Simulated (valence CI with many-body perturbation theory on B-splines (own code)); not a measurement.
## Fr⁸²⁺: E2, E3, M1, M2 decay

Level of theory: configuration interaction combined with many-body perturbation theory (CI+MBPT): three valence electrons over a frozen Dirac-Fock core [He], a basis of 11 s, 11 p, 9 d, 7 f, 5 g, 2 h, 1 i functions for each j, with the one-electron correlation potential Σ1 (screened to all orders), the two-electron term Σ2, the three-electron term Σ3, Breit, model QED; selected single and double excitations, second order for the rest (own B-spline code, finite nucleus).

The last digits are not significant, and no measured levels were compared; by estimate large intervals hold to a few tenths of a per cent, small ones and those within an open d or f shell to about a per cent.

Lines 1 to 41 of 41 in falling wavelength, among levels below 1535.7 Ry, chosen from the decays that carry over 1 % of a level's rate. Wavelengths and rates use the calculated energies. Electric multipoles are in the length gauge, E1 and E2 with the static RPA response of the core. S is in atomic units (e²a₀⁴ for E2 and M2, e²a₀⁶ for E3), for M1 in squared Bohr magnetons. Weak lines are less certain than strong ones. Lines between different terms over intervals too small for the method are left out, as are lines whose strength nearly cancels. The highest levels of a list are the least certain.

Levels are named by their leading jj configuration (3d3/2^4 stands for four electrons in 3d with j = 3/2), which in mixed levels can hold well under half, so a name can repeat and another be missing. Letters in brackets count levels of one name in rising energy.

```
λ vac (nm)                          Upper                       Lower  Type   A (s⁻¹)  S (a.u.)
    0.4118     (2s 2p1/2 2p3/2) J=3/2 [a]          (2s 2p1/2^2) J=1/2    M1  1.46e+11  1.51e+00
    0.4060         (2s 2p1/2 2p3/2) J=5/2          (2s 2p1/2^2) J=1/2    E2  1.80e+09  1.06e-05
    0.4030         (2s 2p3/2 3d5/2) J=9/2      (2s 2p1/2 3d5/2) J=7/2    M1  1.32e+11  3.21e+00
    0.3979             (2s^2 2p3/2) J=3/2          (2s^2 2p1/2) J=1/2    M1  1.30e+11  1.22e+00
    0.3627         (2s 2p1/2 2p3/2) J=5/2          (2s^2 2p1/2) J=1/2    M2  3.05e+08  1.02e-06
   0.09800     (2s 2p1/2 3p1/2) J=1/2 [a]  (2s 2p1/2 2p3/2) J=3/2 [a]    E2  6.32e+12  1.02e-05
   0.09775             (2s^2 3p1/2) J=1/2          (2s^2 2p3/2) J=3/2    E2  8.04e+12  1.28e-05
   0.09775             (2s^2 3p1/2) J=1/2          (2s^2 2p3/2) J=3/2    M1  3.39e+11  2.35e-02
   0.09233         (2s 2p3/2 3p3/2) J=7/2          (2s 2p3/2^2) J=3/2    E2  2.95e+11  1.41e-06
   0.09139         (2s 2p3/2 3p3/2) J=7/2          (2s 2p3/2^2) J=5/2    E2  2.93e+12  1.33e-05
   0.09129     (2s 2p3/2 3p3/2) J=1/2 [b]          (2s 2p3/2^2) J=3/2    E2  5.12e+12  5.80e-06
   0.09114             (2s^2 3p3/2) J=3/2          (2s^2 2p3/2) J=3/2    E2  4.16e+12  9.34e-06
   0.09037     (2s 2p3/2 3p3/2) J=1/2 [b]          (2s 2p3/2^2) J=5/2    E2  1.57e+12  1.69e-06
   0.08943         (2s 2p3/2 3d5/2) J=9/2          (2s 2p3/2^2) J=5/2    M2  3.22e+11  1.64e-06
   0.08943         (2s 2p3/2 3d5/2) J=9/2          (2s 2p3/2^2) J=5/2    E3  2.05e+10  2.99e-07
   0.07443         (2s 2p3/2 3p3/2) J=7/2      (2s 2p1/2 2p3/2) J=5/2    E2  2.06e+12  3.35e-06
   0.07424         (2s 2p3/2 3p3/2) J=7/2  (2s 2p1/2 2p3/2) J=3/2 [a]    E2  3.42e+12  5.52e-06
   0.07418     (2s 2p3/2 3p3/2) J=1/2 [b]  (2s 2p1/2 2p3/2) J=3/2 [b]    E2  4.76e+12  1.91e-06
   0.07415             (2s^2 3p3/2) J=3/2          (2s^2 2p1/2) J=1/2    E2  5.31e+12  4.25e-06
   0.07313         (2s 2p3/2 3d5/2) J=9/2      (2s 2p1/2 2p3/2) J=5/2    M2  1.62e+11  3.02e-07
   0.07313         (2s 2p3/2 3d5/2) J=9/2      (2s 2p1/2 2p3/2) J=5/2    E3  2.24e+10  7.96e-08
   0.07294         (2s 2p3/2 3d5/2) J=9/2  (2s 2p1/2 2p3/2) J=3/2 [a]    E3  4.67e+10  1.63e-07
   0.07291  (2p1/2 2p3/2 3d3/2) J=5/2 [a]      (2s 2p1/2 2p3/2) J=1/2    E2  9.51e+12  1.05e-05
   0.07284      (2p1/2 2p3/2 3d3/2) J=7/2  (2s 2p1/2 2p3/2) J=3/2 [b]    E2  1.53e+13  2.24e-05
   0.07270         (2s 2p1/2 3d3/2) J=5/2          (2s^2 2p1/2) J=1/2    E2  2.16e+13  2.35e-05
   0.07262          (2p1/2^2 3d3/2) J=3/2          (2s 2p1/2^2) J=1/2    E2  3.10e+13  2.23e-05
   0.07250  (2p1/2 2p3/2 3d3/2) J=5/2 [a]      (2s 2p1/2 2p3/2) J=5/2    E2  7.29e+12  7.83e-06
   0.07243      (2p1/2 2p3/2 3d3/2) J=7/2      (2s 2p1/2 2p3/2) J=5/2    E2  1.31e+13  1.86e-05
   0.07232  (2p1/2 2p3/2 3d3/2) J=5/2 [a]  (2s 2p1/2 2p3/2) J=3/2 [a]    E2  1.33e+13  1.41e-05
   0.07232  (2p1/2 2p3/2 3d3/2) J=3/2 [a]  (2s 2p1/2 2p3/2) J=3/2 [a]    E2  2.22e+13  1.57e-05
   0.07228  (2p1/2 2p3/2 3d3/2) J=1/2 [a]  (2s 2p1/2 2p3/2) J=3/2 [a]    E2  2.82e+13  9.94e-06
   0.07225      (2p1/2 2p3/2 3d3/2) J=7/2  (2s 2p1/2 2p3/2) J=3/2 [a]    E2  2.81e+12  3.95e-06
   0.07166     (2s 2p3/2 3d5/2) J=3/2 [a]          (2s^2 2p3/2) J=3/2    E2  4.05e+13  2.74e-05
   0.07163         (2s 2p1/2 3d5/2) J=3/2          (2s^2 2p1/2) J=1/2    E2  3.99e+13  2.69e-05
   0.07163     (2s 2p1/2 3d5/2) J=5/2 [b]          (2s^2 2p1/2) J=1/2    E2  3.33e+13  3.37e-05
   0.07159          (2p1/2^2 3d5/2) J=5/2          (2s 2p1/2^2) J=1/2    E2  3.10e+13  3.12e-05
   0.07158         (2s 2p3/2 3d5/2) J=1/2          (2s^2 2p3/2) J=3/2    E2  2.97e+13  9.95e-06
   0.07156  (2p1/2 2p3/2 3d5/2) J=7/2 [a]      (2s 2p1/2 2p3/2) J=5/2    E2  1.79e+12  2.41e-06
   0.07149      (2p1/2 2p3/2 3d5/2) J=9/2      (2s 2p1/2 2p3/2) J=5/2    E2  3.32e+13  5.53e-05
   0.07138  (2p1/2 2p3/2 3d5/2) J=7/2 [a]  (2s 2p1/2 2p3/2) J=3/2 [a]    E2  3.00e+13  3.97e-05
   0.07130     (2s 2p3/2 3d5/2) J=7/2 [b]          (2s^2 2p3/2) J=3/2    E2  2.30e+13  3.02e-05
```

The calculation behind this took 78 s (wall time) on one thread of Intel Xeon 6975P-C (Granite Rapids). The host was shared with other jobs.
